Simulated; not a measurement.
These are the eigenvalues of the occupied orbitals of an atom or ion with whole-number occupations (hartree). Calculated with a radial shooting solver on a logarithmic mesh with Libxc functionals: scalar-relativistic Kohn-Sham, PBEsol, spin-polarised, spherical densities, finite nucleus; Fermi nuclear charge, rms radius of each element as measured or else 0.836 A^(1/3) + 0.57 fm.

1s down: -5938.227
1s up: -5938.227
2s up: -1172.242
2s down: -1172.240
2p up: -919.0427
2p down: -919.0415
3s up: -308.3438
3s down: -308.3435
3p up: -240.0436
3p down: -240.0433
3d up: -192.6401
3d down: -192.6393
4s up: -84.76353
4s down: -84.76254
4p up: -62.58861
4p down: -62.58768
4d up: -44.52626
4d down: -44.52515
4f up: -26.85822
4f down: -26.85721
5s up: -20.56146
5s down: -20.55913
5p up: -13.32764
5p down: -13.32571
5d up: -6.97937
5d down: -6.97743
6s up: -3.41144
6s down: -3.39698
6p up: -1.69046
6p down: -1.66039
5f up: -1.18851
5f down: -1.18073
7s up: -0.51003
7s down: -0.47014
6d up: -0.41211

Which element is it, and in what charge state? The configuration may be excited. Open shells, if any, are filled with parallel spins first.

Answer. Z = 105, dubnium, charge +1: Db+ in [Rn] 5f14 6d2 7s2. The list shows which subshells hold electrons but not how many an open one holds; the 1s level, -5938.2 hartree, gives Z - s = 109.0 by -(Z - s)^2/2, which with screening and relativity narrows Z to a few neighbours, and the depths of the outer levels then fix element, charge and occupations together.

Cost: the run behind this took 0.37 s of wall time on one thread (processor not recorded).
